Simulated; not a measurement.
`CC(C)(C)[O][In]([F])[Cl]`, relaxed with RKS PBE0-D4/def2-TZVP from a GFN2-xTB geometry. The force threshold is 0.005 eV/Å; the program also tests the step.

The species carries charge 0 and has multiplicity 1. In: def2 effective core potential.

Start:

```xyz
17

C    -0.347    0.834   -1.135
C     0.015    0.326    0.260
C     1.490   -0.076    0.313
C    -0.271    1.424    1.302
O    -0.806   -0.735    0.643
In   -0.954   -2.353   -0.528
F    -2.655   -2.461   -1.551
Cl    0.338   -4.258   -0.495
H    -1.419    1.018   -1.189
H     0.193    1.746   -1.378
H    -0.090    0.058   -1.868
H     1.724   -0.485    1.294
H     2.135    0.776    0.114
H     1.676   -0.851   -0.438
H    -1.324    1.689    1.266
H     0.336    2.300    1.095
H    -0.042    1.047    2.295
```

```
step  energy (eV)  largest force (eV/Å)  largest move (Å)
   1  -26748.2589                 1.150             0.000
   2  -26748.3270                 0.526             0.043
   3  -26748.3367                 0.196             0.033
   4  -26748.3386                 0.049             0.042
   5  -26748.3402                 0.073             0.066
   6  -26748.3436                 0.191             0.195
   7  -26748.3469                 0.203             0.144
   8  -26748.3528                 0.276             0.152
   9  -26748.3607                 0.381             0.191
  10  -26748.3683                 0.531             0.195
  11  -26748.3793                 0.320             0.102
  12  -26748.3917                 0.171             0.195
  13  -26748.4026                 0.190             0.191
  14  -26748.4120                 0.276             0.197
  15  -26748.4196                 0.249             0.153
  16  -26748.4260                 0.120             0.135
  17  -26748.4273                 0.148             0.188
  18  -26748.4298                 0.150             0.098
  19  -26748.4310                 0.061             0.022
  20  -26748.4317                 0.022             0.020
  21  -26748.4318                 0.004             0.017
  22  -26748.4319                 0.003             0.018
  23  -26748.4319                 0.002             0.016
```

End:

```xyz
17

C    -0.089    0.832   -1.212
C    -0.018    0.359    0.233
C     1.353   -0.224    0.541
C    -0.337    1.504    1.185
O    -1.030   -0.617    0.478
In   -1.111   -2.316   -0.487
F    -2.568   -3.478    0.023
Cl    0.260   -3.149   -2.140
H    -1.089    1.207   -1.437
H     0.630    1.631   -1.405
H     0.144    0.013   -1.902
H     1.381   -0.600    1.566
H     2.140    0.526    0.428
H     1.590   -1.047   -0.143
H    -1.334    1.897    0.978
H     0.389    2.313    1.074
H    -0.314    1.152    2.217
```

Run time 55 s (2 threads of an AMD EPYC 7R13 on a shared host and a share of an NVIDIA H100 80 GB); peak host memory 1 GiB.
